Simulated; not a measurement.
Polarisability of the bohrium ion Bh+, [Rn] 5f14 6d4 7s2, at imaginary frequency. Method: scalar-relativistic Kohn-Sham, LB94 model potential, spin-unpolarised, spherical densities, finite nucleus; Fermi nuclear charge, rms radius 5.97 fm (estimated from 0.836 A^(1/3) + 0.57 fm); computed with a radial shooting solver on a logarithmic mesh with Libxc functionals. Response by self-consistent Sternheimer equations with the Hartree and adiabatic LDA kernel, the relativistic mass of each level held fixed and spin-orbit coupling left out.

w (hartree),alpha1(iw) (bohr^3)
0.00266,27.96
0.0143,27.93
0.0360,27.74
0.0697,27.17
0.118,25.82
0.186,23.34
0.280,19.67
0.413,15.32
0.605,11.07
0.892,7.483
1.35,4.734
2.12,2.753
3.59,1.405
6.94,0.5602
17.5,0.1285

Static values: alpha1 = 27.96 bohr^3 (4.144 angstrom^3; uncoupled 53.91). C6 = 291.8, triple-dipole C9 = 5600 atomic units. One-pole (London) frequency 4 C6 / (3 alpha1^2) = 0.498 hartree, against 0.682 for minus the highest occupied eigenvalue.

Run time: the calculation behind this needed 1.3 s (wall time) on one thread (processor not recorded).
